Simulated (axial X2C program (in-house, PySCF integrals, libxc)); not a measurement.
# Worked dissociation energy of BhBr: HF, spin-free

All values were computed with an axial X2C code built on PySCF integrals. Spin-free means the one-electron spin-free X2C Hamiltonian. Basis: Bh dyall-cv3z [14s16p12d9f4g], Br dyall-cv3z [8s9p6d4f1g] (cores contracted in-house); Gaussian nuclei, density fitting, unrestricted open shells. Masses: Bh 270 u (mass number), Br 78.918 u.

Molecular state: M_S = 2, Λ = 0 (beyond evenly filled blocks: π+α, π-α, δ+α, δ-α).

- E(Bh) (2M_S = 5, M_L = 0): -41552.391785 hartree
- E(Br) (2M_S = 1, M_L = 0): -2604.502930 hartree
- E(BhBr) at Re: -44156.932951 hartree
- ωe: 216.4 cm⁻¹
- ωexe: 0.475 cm⁻¹

Work out De and D0.

De = -41552.391785 + (-2604.502930) − (-44156.932951) = 0.03824 hartree = 1.040 eV. The zero-point energy is ωe/2 − ωexe/4 = 108 cm⁻¹ = 0.013 eV, so D0 = 1.027 eV.

The state is a single determinant with fixed occupations, the lowest that a limited PBE0 search found. De is counted from the lowest determinant-based energies of the atoms at the same level, without counterpoise correction. The determinant is spin-polarised beyond a pure state at some levels (its spin-free form has ⟨S²⟩ too high), which makes Re and μ there less reliable. The stretched end of a curve changes character and is left out. Spin-free De lacks the spin–orbit lowering of the heavy p-block atom, a tenth of an eV or more for 4p and 5p, up to an eV for 6p and one to two eV for 7p atoms, less what an open-shell molecule gains itself. With spin–orbit coupling the lowest determinant has another configuration, so this spin-free state is a model.

Hartree–Fock lacks correlation and underbinds, often by eV.

Each atomic determinant is the lowest at this level and need not be a pure term. Totals compare only within one Hamiltonian and basis.

Time and hardware: the run behind this (2 atoms in its input) took 12 s (wall time) on 2 threads of Intel Xeon Platinum 8375C (Ice Lake). The host was shared, so the time is rough.
